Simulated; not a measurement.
Reactions of C$_{2}$H$_{9}$NO$_{2}$Si, SMILES `CN(C)[SiH](O)O`.

Gas-phase electronic energies from the program, PBE0-D4/def2-TZVP geometries. CCSD(T)/CBS is the MP2 limit (def2-TZVPP, def2-QZVPP) plus CCSD(T) − MP2 in def2-TZVPP, frozen cores. This one scheme is used for every species. DFT in def2-TZVPP. Elements past krypton have def2 core potentials. For Ga, I, In outer-core shells are correlated without core-valence functions, which leaves a few kJ/mol of doubt a bond. Scalar relativity is left out up to krypton. One conformer a species, not always the lowest.

```tsv
reaction	PBE0-D4 (kJ/mol)	PBE-D4 (kJ/mol)	CCSD/CBS(def2) (kJ/mol)	CCSD(T)/CBS(def2) (kJ/mol)
`CN(C)[SiH](O)O` → hydrogen peroxide + `CN(C)[SiH]`	699	661	723	715
`CN(C)[SiH](O)O` + ethane → `CC[SiH](O)O` + dimethylamine	71	69	74	75
`CN(C)[SiH](O)O` + `O[SiH](F)F` → `O[SiH](O)O[SiH](F)F` + dimethylamine	-61	-57	-69	-65
`CN(C)[SiH](O)O` + `NO` → `CON` + `CN[SiH](O)O`	13	12	10	12
`CN(C)[SiH](O)O` → dimethylamine + `O[Si]O`	207	188	204	205
`CN(C)[SiH](O)O` + `C[O][GaH2]` → `C[O][GaH][CH3]` + `CN[SiH](O)O`	-61	-60	-69	-68
`CN(C)[SiH](O)O` + `O[SiH](O)S` → `O[SiH](O)S[SiH](O)O` + dimethylamine	-20	-23	-9	-12
`CN(C)[SiH](O)O` + `O[Si](F)(F)F` → `O[SiH](O)O[Si](F)(F)F` + dimethylamine	-63	-59	-71	-67
`CN(C)[SiH](O)O` + `[Cl][InH][I]` → `[CH3][In]([Cl])[I]` + `CN[SiH](O)O`	-59	-59	-68	-68
```

Largest T1 diagnostic: 0.015, for `C[O][GaH2]`.

Wall-clock times of runs on species here (4 to 15 atoms): PBE0-D4/def2-TZVPP single point (20 runs), 0.45 to 4.9 s each on 2 to 4 threads, plus one NVIDIA H100 GPU for 4 of the runs; CCSD(T)/def2-QZVPP single point (6 runs), 8 s to 4.8 min each on 2 threads, plus one NVIDIA H100 GPU for 3 of the runs. They ran on various AMD EPYC and Arm Neoverse processors (where recorded). Some hosts and some GPUs were shared, and the program was a development build.
